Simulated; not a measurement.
The same path of F3GeH + H2S (8 atoms, charge 0, multiplicity 1) was run twice with different band settings. Lost on the way: Ge1–H2, H6–S7. Made: Ge1–S7, H2–H6.

The calculation used RKS B3LYP-D4/def2-SVP.

Relaxed end points:

```xyz
8
Properties=species:S:1:pos:R:3
Ge -0.601 -1.021 0.201
H 0.553 -1.490 1.062
F -0.239 -0.835 -1.476
F -1.881 -2.177 0.232
F -1.345 0.447 0.721
H 0.687 2.155 0.530
S 1.711 1.471 -0.029
H 1.115 1.450 -1.241
```

```xyz
8
Properties=species:S:1:pos:R:3
Ge -0.680 -0.126 -0.394
H 1.693 -1.171 1.318
F 0.140 -1.615 -0.667
F -1.602 -0.382 1.035
F -1.823 0.070 -1.668
H 1.743 -0.654 1.874
S 0.668 1.599 -0.324
H -0.139 2.279 -1.174
```

Common settings: movable images 7; climbing image yes; optimiser quadratic models (default); start path through a guess of the saddle point; force threshold 0.05 eV/Å; iteration limit 60; end points relaxed.

| run | spring |
| --- | --- |
| 1 | 5.0 eV/Å² |
| 2 | 0.5 eV/Å² |

(1) What does each run give, and how far can it be trusted?

Results:

(1) Run 1: converged after 26 iterations, highest image 2.270 eV above the first end. Neighbouring images differ by up to 2.0 eV, so the band resolves the path poorly. A vibrational analysis at the climbing image gives one clearly imaginary mode, 1414i cm⁻¹: a first-order saddle point.
Run 2: converged after 31 iterations, highest image 2.270 eV above the first end. Neighbouring images differ by up to 2.1 eV, so the band resolves the path poorly. Another band between the same ends (7 images) ends at a top of the same energy, where a vibrational analysis finds 1 clearly imaginary mode.
The orbitals stay closed-shell, which can raise the energy where a bond breaks towards radicals; this wasn't checked here.

Wall time of the runs: B3LYP-D4/def2-SVP relaxation (2 runs, 8 atoms), 31 to 76 s each; B3LYP-D4/def2-SVP vibrational analysis, 1.7 min; B3LYP-D4/def2-SVP path search (2 runs, 8 atoms), 9.6 to 11 min each. They ran on 2 threads of Arm Neoverse V1. Launch command: `dft run input.yaml --threads 2 --pin off --max-ram 3072MiB --backend cpu --events-out ev --progress --plain --runs-dir out`. This isn't a like-for-like benchmark. The hosts were shared, so the times are rough. The program was a development build.
